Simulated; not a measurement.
Q: Isoelectronic series with 74 electrons, each ion in its NIST ground configuration. All-electron calculation, Dirac Kohn-Sham, PBEsol, spin-unpolarised, spherical densities, point nucleus; open shells fill j = l - 1/2 first. Program: a radial shooting solver on a logarithmic mesh with Libxc functionals. Total energies (hartree) and mean radii <r> (bohr):

| ion | configuration | E (hartree) | 5d5/2 | 5d3/2 | 5p3/2 | 5p1/2 |
|---|---|---|---|---|---|---|
| Md27+ | [Xe] 4f14 5d6 | -35564.1653 | 0.6544 | 0.6374 | 0.6107 | 0.5472 |
| Bh33+ | [Xe] 4f14 5d6 | -41396.8365 | 0.5813 | 0.5649 | 0.5483 | 0.4838 |
| Ds36+ | [Xe] 4f14 5d6 | -44584.8549 | 0.5510 | 0.5347 | 0.5216 | 0.4561 |

Estimate the row of Rf30+ ([Xe] 4f14 5d6).

A: E (hartree) -38395.4180; 5d5/2 0.6155; 5d3/2 0.5989; 5p3/2 0.5778; 5p1/2 0.5140.

Run times: 4 timed runs behind this took 0.22 s of wall time each, on one thread (processor not recorded).
